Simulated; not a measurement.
## Nudged elastic band run: C$_{2}$H$_{5}$GaS$_{2}$

Input file:

```yaml
crystal:
  periodic: [false, false, false]
  atoms:
    - { symbol: Ga, position_ang: [-0.383211, 0.565211, -1.750249] }
    - { symbol: S, position_ang: [-0.19297, -1.625596, -0.89382] }
    - { symbol: C, position_ang: [0.561707, -0.898437, 0.551106] }
    - { symbol: C, position_ang: [-0.159204, 0.032858, 1.433276] }
    - { symbol: S, position_ang: [1.02824, 0.964836, 0.363995] }
    - { symbol: H, position_ang: [-1.752338, 1.296438, -1.494581] }
    - { symbol: H, position_ang: [0.607812, 0.840408, -2.933926] }
    - { symbol: H, position_ang: [1.377052, -1.475737, 1.002865] }
    - { symbol: H, position_ang: [0.129657, 0.069676, 2.489653] }
    - { symbol: H, position_ang: [-1.216755, 0.230335, 1.231682] }
basis:
  gaussian: { orbitals: def2-SVP }
hamiltonian:
  xc: b3lyp
neb:
  order_check: false
  images: 9
  f_tol: 0.05
  max_iterations: 30
  final_atoms:
    - { symbol: Ga, position_ang: [-0.19786969, 0.61483577, -1.54660626] }
    - { symbol: S, position_ang: [-0.04220554, -1.59345767, -0.38635804] }
    - { symbol: C, position_ang: [0.77213615, -0.72125766, 1.05682002] }
    - { symbol: C, position_ang: [-0.22942963, 0.20305246, 1.61708455] }
    - { symbol: S, position_ang: [0.79398506, 1.29811573, 0.52053042] }
    - { symbol: H, position_ang: [-1.71728874, 0.98303731, -1.6467016] }
    - { symbol: H, position_ang: [0.88046839, 0.59272873, -2.67839064] }
    - { symbol: H, position_ang: [1.08796198, -2.054328, -0.97023901] }
    - { symbol: H, position_ang: [-0.0429552, 0.4992767, 2.65757863] }
    - { symbol: H, position_ang: [-1.30481279, 0.17798862, 1.37628294] }
  initial_path:
    images:
      - { positions_ang: [[-0.383211, 0.565211, -1.750249], [-0.19297, -1.625596, -0.89382], [0.561707, -0.898437, 0.551106], [-0.159204, 0.032858, 1.433276], [1.02824, 0.964836, 0.363995], [-1.752338, 1.296438, -1.494581], [0.607812, 0.840408, -2.933926], [1.377052, -1.475737, 1.002865], [0.129657, 0.069676, 2.489653], [-1.216755, 0.230335, 1.231682]] }
      - { positions_ang: [[-0.37165554, 0.54308355, -1.72517507], [-0.13012242, -1.61904675, -0.85867277], [0.59561717, -0.84835347, 0.57518606], [-0.16357112, 0.07319781, 1.43086895], [1.0229947, 1.00375184, 0.37355499], [-1.74871217, 1.25320421, -1.46570878], [0.59090712, 0.85535965, -2.91505366], [1.32356567, -1.63022315, 0.89099471], [0.09862002, 0.12810081, 2.48880287], [-1.21765343, 0.24091749, 1.20520369]] }
      - { positions_ang: [[-0.36010007, 0.5209561, -1.70010114], [-0.06727484, -1.61249751, -0.82352555], [0.62952734, -0.79826994, 0.59926613], [-0.16793825, 0.11353762, 1.4284619], [1.01774941, 1.04266769, 0.38311499], [-1.74508634, 1.20997041, -1.43683657], [0.57400224, 0.8703113, -2.89618132], [1.27007934, -1.78470929, 0.77912443], [0.06758303, 0.18652563, 2.48795274], [-1.21855185, 0.25149998, 1.17872539]] }
      - { positions_ang: [[-0.34854461, 0.49882864, -1.67502721], [-0.00442727, -1.60594826, -0.78837832], [0.66343751, -0.7481864, 0.62334619], [-0.17230537, 0.15387744, 1.42605485], [1.01250411, 1.08158353, 0.39267498], [-1.74146051, 1.16673662, -1.40796435], [0.55709736, 0.88526295, -2.87730898], [1.21659301, -1.93919544, 0.66725414], [0.03654605, 0.24495044, 2.48710262], [-1.21945028, 0.26208247, 1.15224708]] }
      - { positions_ang: [[-0.33698915, 0.47670119, -1.64995328], [0.05842031, -1.59939902, -0.7532311], [0.69734768, -0.69810287, 0.64742625], [-0.17667249, 0.19421725, 1.4236478], [1.00725882, 1.12049938, 0.40223498], [-1.73783469, 1.12350283, -1.37909214], [0.54019248, 0.9002146, -2.85843664], [1.16310667, -2.09368158, 0.55538385], [0.00550907, 0.30337526, 2.48625249], [-1.22034871, 0.27266497, 1.12576877]] }
      - { positions_ang: [[-0.32543369, 0.45457374, -1.62487935], [0.12126789, -1.59284977, -0.71808387], [0.73125785, -0.64801934, 0.67150632], [-0.18103961, 0.23455706, 1.42124075], [1.00201352, 1.15941522, 0.41179497], [-1.73420886, 1.08026903, -1.35021992], [0.5232876, 0.91516625, -2.8395643], [1.10962034, -2.24816773, 0.44351357], [-0.02552792, 0.36180007, 2.48540236], [-1.22124713, 0.28324746, 1.09929047]] }
      - { positions_ang: [[-0.29992089, 0.48662614, -1.60922473], [0.0885732, -1.59297135, -0.6517387], [0.73943351, -0.662667, 0.74856906], [-0.19071762, 0.22825614, 1.46040951], [0.96040783, 1.18715532, 0.43354206], [-1.73082483, 1.06082269, -1.40951626], [0.59472376, 0.85067875, -2.80732957], [1.10528867, -2.20939978, 0.16076305], [-0.02901337, 0.3892954, 2.51983761], [-1.23796027, 0.26219569, 1.15468896]] }
      - { positions_ang: [[-0.27440809, 0.51867855, -1.59357011], [0.05587852, -1.59309293, -0.58539354], [0.74760917, -0.67731467, 0.8256318], [-0.20039562, 0.22195522, 1.49957827], [0.91880214, 1.21489543, 0.45528915], [-1.72744081, 1.04137634, -1.46881259], [0.66615992, 0.78619125, -2.77509483], [1.100957, -2.17063184, -0.12198746], [-0.03249883, 0.41679072, 2.55427287], [-1.2546734, 0.24114392, 1.21008745]] }
      - { positions_ang: [[-0.24889529, 0.55073096, -1.57791549], [0.02318383, -1.59321451, -0.51904837], [0.75578483, -0.69196233, 0.90269454], [-0.21007362, 0.2156543, 1.53874703], [0.87719644, 1.24263553, 0.47703624], [-1.72405678, 1.02193, -1.52810893], [0.73759608, 0.72170374, -2.7428601], [1.09662533, -2.13186389, -0.40473798], [-0.03598428, 0.44428605, 2.58870812], [-1.27138653, 0.22009216, 1.26548595]] }
      - { positions_ang: [[-0.22338249, 0.58278336, -1.56226087], [-0.00951085, -1.59333609, -0.45270321], [0.76396049, -0.70660999, 0.97975728], [-0.21975163, 0.20935338, 1.57791579], [0.83559075, 1.27037563, 0.49878333], [-1.72067276, 1.00248366, -1.58740527], [0.80903223, 0.65721624, -2.71062537], [1.09229366, -2.09309595, -0.6874885], [-0.03946974, 0.47178138, 2.62314338], [-1.28809966, 0.19904039, 1.32088444]] }
      - { positions_ang: [[-0.19786969, 0.61483577, -1.54660626], [-0.04220554, -1.59345767, -0.38635804], [0.77213615, -0.72125766, 1.05682002], [-0.22942963, 0.20305246, 1.61708455], [0.79398506, 1.29811573, 0.52053042], [-1.71728874, 0.98303731, -1.6467016], [0.88046839, 0.59272873, -2.67839064], [1.08796198, -2.054328, -0.97023901], [-0.0429552, 0.4992767, 2.65757863], [-1.30481279, 0.17798862, 1.37628294]] }
```

Command:

```bash
$ dft run input.yaml --threads 2 --pin off --max-ram 3072MiB --backend cpu --events-out ev --progress --plain --runs-dir out
```

Output, in part (warnings, iteration lines):

```
NEB end point (image 0): max|allowed force component| = 1.220e-2 eV/Å (the criterion of neb.relax_end_points is 1.000e-2)
NEB end point (image 10): max|allowed force component| = 9.779e-3 eV/Å (the criterion of neb.relax_end_points is 1.000e-2)
NEB iter   1: max|band force component| = 4.979e0 eV/Å  barrier→ = 4.4332 eV  barrier← = 2.1805 eV  Δτ_max = 0.2000 Å  (311 SCF iters)
NEB iter   2: max|band force component| = 2.919e0 eV/Å  barrier→ = 3.7171 eV  barrier← = 1.4645 eV  Δτ_max = 0.2000 Å  (285 SCF iters)
NEB iter   3: max|band force component| = 2.795e0 eV/Å  barrier→ = 3.4402 eV  barrier← = 1.1875 eV  Δτ_max = 0.2000 Å  (281 SCF iters)
NEB iter   4: max|band force component| = 1.416e0 eV/Å  barrier→ = 3.3337 eV  barrier← = 1.0810 eV  Δτ_max = 0.1983 Å  (276 SCF iters)
NEB iter   5: max|band force component| = 7.457e-1 eV/Å  barrier→ = 3.3515 eV  barrier← = 1.0989 eV  Δτ_max = 0.0768 Å  (280 SCF iters)
NEB iter   6: max|band force component| = 3.834e-1 eV/Å  barrier→ = 3.3158 eV  barrier← = 1.0631 eV  CI = image 6  Δτ_max = 0.0700 Å  (281 SCF iters)
NEB iter   7: max|band force component| = 2.052e-1 eV/Å  barrier→ = 3.3011 eV  barrier← = 1.0485 eV  CI = image 6  Δτ_max = 0.0401 Å  (271 SCF iters)
NEB iter   8: max|band force component| = 1.659e-1 eV/Å  barrier→ = 3.2945 eV  barrier← = 1.0418 eV  CI = image 6  Δτ_max = 0.0648 Å  (276 SCF iters)
NEB iter   9: max|band force component| = 1.441e-1 eV/Å  barrier→ = 3.2870 eV  barrier← = 1.0343 eV  CI = image 6  Δτ_max = 0.0481 Å  (273 SCF iters)
NEB iter  10: max|band force component| = 1.264e-1 eV/Å  barrier→ = 3.2833 eV  barrier← = 1.0307 eV  CI = image 6  Δτ_max = 0.0543 Å  (276 SCF iters)
NEB iter  11: max|band force component| = 1.237e-1 eV/Å  barrier→ = 3.2785 eV  barrier← = 1.0259 eV  CI = image 6  Δτ_max = 0.0351 Å  (276 SCF iters)
NEB iter  12: max|band force component| = 6.985e-2 eV/Å  barrier→ = 3.2732 eV  barrier← = 1.0205 eV  CI = image 6  Δτ_max = 0.0344 Å  (269 SCF iters)
NEB iter  13: max|band force component| = 8.250e-2 eV/Å  barrier→ = 3.2654 eV  barrier← = 1.0127 eV  CI = image 6  Δτ_max = 0.0171 Å  (270 SCF iters)
NEB iter  14: max|band force component| = 9.275e-2 eV/Å  barrier→ = 3.2606 eV  barrier← = 1.0079 eV  CI = image 6  Δτ_max = 0.0171 Å  (246 SCF iters)
NEB iter  15: max|band force component| = 1.005e-1 eV/Å  barrier→ = 3.2552 eV  barrier← = 1.0026 eV  CI = image 6  Δτ_max = 0.0171 Å  (255 SCF iters)
NEB iter  16: max|band force component| = 1.083e-1 eV/Å  barrier→ = 3.2493 eV  barrier← = 0.9967 eV  CI = image 6  Δτ_max = 0.0342 Å  (254 SCF iters)
NEB iter  17: max|band force component| = 1.373e-1 eV/Å  barrier→ = 3.2366 eV  barrier← = 0.9839 eV  CI = image 6  Δτ_max = 0.0712 Å  (268 SCF iters)
NEB iter  18: max|band force component| = 1.862e-1 eV/Å  barrier→ = 3.2091 eV  barrier← = 0.9565 eV  CI = image 6  Δτ_max = 0.0713 Å  (278 SCF iters)
NEB iter  19: max|band force component| = 1.701e-1 eV/Å  barrier→ = 3.1839 eV  barrier← = 0.9312 eV  CI = image 6  Δτ_max = 0.0708 Å  (281 SCF iters)
NEB iter  20: max|band force component| = 1.949e-1 eV/Å  barrier→ = 3.1616 eV  barrier← = 0.9090 eV  CI = image 6  Δτ_max = 0.0342 Å  (280 SCF iters)
NEB iter  21: max|band force component| = 2.013e-1 eV/Å  barrier→ = 3.1531 eV  barrier← = 0.9005 eV  CI = image 6  Δτ_max = 0.0171 Å  (274 SCF iters)
NEB iter  22: max|band force component| = 1.863e-1 eV/Å  barrier→ = 3.1498 eV  barrier← = 0.8971 eV  CI = image 6  Δτ_max = 0.0171 Å  (268 SCF iters)
NEB iter  23: max|band force component| = 1.781e-1 eV/Å  barrier→ = 3.1468 eV  barrier← = 0.8941 eV  CI = image 6  Δτ_max = 0.0342 Å  (273 SCF iters)
NEB iter  24: max|band force component| = 1.738e-1 eV/Å  barrier→ = 3.1415 eV  barrier← = 0.8889 eV  CI = image 6  Δτ_max = 0.0685 Å  (274 SCF iters)
NEB iter  25: max|band force component| = 1.593e-1 eV/Å  barrier→ = 3.1322 eV  barrier← = 0.8795 eV  CI = image 6  Δτ_max = 0.0685 Å  (282 SCF iters)
NEB iter  26: max|band force component| = 1.791e-1 eV/Å  barrier→ = 3.1236 eV  barrier← = 0.8710 eV  CI = image 6  Δτ_max = 0.0342 Å  (280 SCF iters)
NEB iter  27: max|band force component| = 1.298e-1 eV/Å  barrier→ = 3.1194 eV  barrier← = 0.8668 eV  CI = image 6  Δτ_max = 0.0343 Å  (272 SCF iters)
NEB iter  28: max|band force component| = 1.011e-1 eV/Å  barrier→ = 3.1150 eV  barrier← = 0.8624 eV  CI = image 6  Δτ_max = 0.0342 Å  (275 SCF iters)
NEB iter  29: max|band force component| = 1.091e-1 eV/Å  barrier→ = 3.1107 eV  barrier← = 0.8580 eV  CI = image 6  Δτ_max = 0.0685 Å  (271 SCF iters)
NEB iter  30: max|band force component| = 1.286e-1 eV/Å  barrier→ = 3.1010 eV  barrier← = 0.8483 eV  CI = image 6  Δτ_max = 0.0342 Å  (279 SCF iters)
Error: NEB band did not converge after 30 iterations: max|band force component| = 1.29e-1 eV/Å (threshold 5.0e-2); raise `neb.max_iterations` in a new run, which can start from the last band evaluated (`neb.initial_path`, with `crystal.atoms` and `neb.final_atoms` set to its first and last images), …
```

The run ended unconverged. The band didn't meet its force threshold, so its energies are provisional: the largest band force was still 0.13 eV/Å, and over the last iterations the top moved between 3.10 and 3.12 eV. The orbitals stay closed-shell, which can raise the energy where a bond breaks towards radicals; this wasn't checked here.

Final band (atoms are numbered from 1 in the order of the input):

```csv
image,path coordinate (Å),energy (kJ/mol),C3–H8 (Å),S2–H8 (Å)
0,0.00,0.0,1.10,2.47
1,0.52,1.4,1.10,2.47
2,1.05,5.7,1.10,2.48
3,1.57,16.2,1.09,2.44
4,2.09,118.7,1.07,2.16
5,2.61,268.0,1.12,1.90
6,3.14,299.2,1.50,1.48
7,3.97,277.0,2.45,1.36
8,4.79,275.5,2.77,1.35
9,5.62,228.6,2.50,1.35
10,6.44,217.3,2.45,1.35
```

Time of the run: 16 min on 2 threads of Arm Neoverse V2 (shared host), peak memory 0.33 GiB.
